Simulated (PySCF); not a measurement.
Level of theory: PySCF with PBE0-D3(BJ)/def2-TZVP. All species are isolated molecules in the gas phase. 

Reference species (SMILES): `C(C1=CC1)#C` (neutral, multiplicity 1).

```
Quantity         Result
-------------  --------
HOMO           -6.98 eV
LUMO           -1.13 eV
dipole moment    0.35 D
HOMO–LUMO gap   5.85 eV
```

Changed species: `C#CC=C=C`.

### Question
Give the shifts of the HOMO, LUMO, dipole moment and HOMO–LUMO gap.

### Answer
the HOMO falls by 0.06 eV, to -7.04 eV; the LUMO goes up by 0.37 eV, to -0.76 eV; the dipole moment increases by 0.42 D, to 0.77 D; the HOMO–LUMO gap increases by 0.44 eV, to 6.29 eV.
